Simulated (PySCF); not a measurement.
Isomers of CH3BN2. Gas-phase values, no solvent. One relaxed conformer stands for each flexible species; it need not be the lowest. Strings in code marks are SMILES.

The brightest of the four lowest singlets (TDA) from two functionals at the same geometries (r2SCAN-D4/def2-TZVP), both in PySCF: PBE-D3(BJ)/def2-TZVP and r2SCAN-D4/def2-TZVP. Excitations are Tamm–Dancoff values on a coarser integration grid. The basis has no diffuse functions, so Rydberg states are missing or too high.

```csv
species,PBE-D3(BJ)/def2-TZVP (eV),r2SCAN-D4/def2-TZVP (eV)
`N(/[H])=C/B=N`,5.37,5.65
`[H]/N=B/N=C`,4.81,6.97
`BNC#N`,5.95,6.34
`N#CBN`,6.62,6.94
`BN=C=N`,5.79,6.13
```

Over these rows, drawn at random from the members with no instability flagged (it was tested for open shells, ions and some series alone), PBE minus r2SCAN-D4: mean -0.70 eV, from -2.16 eV to -0.28 eV.
